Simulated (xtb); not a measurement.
Al$_{2}$Br$_{2}$F$_{4}$, singlet, at a GFN2-xTB geometry (such geometries of metal compounds can be far from the true shape).

Input for xtb:
```
$ xtb mol.xyz --gfn 2 --vomega --json

# file mol.xyz
8

Al     1.55810956    -0.00134451     0.00036310
Al    -1.55809240     0.00136709     0.00731589
Br     0.00155530     1.81553385    -0.01098241
F      2.26190107     0.00238496     1.47426211
F      2.27338087    -0.00628316    -1.46799452
Br    -0.00158050    -1.81556702    -0.00029714
F     -2.25529235     0.00631564     1.48434075
F     -2.27991639    -0.00232106    -1.45783533
```

Problem. What vertical ionisation energy (with the method's empirical shift) does GFN2-xTB (xtb) give?

Solution. 11.70 eV

Problem. Predict the vertical electron affinity (with the method's empirical shift) from GFN2-xTB.

Solution. -1.39 eV
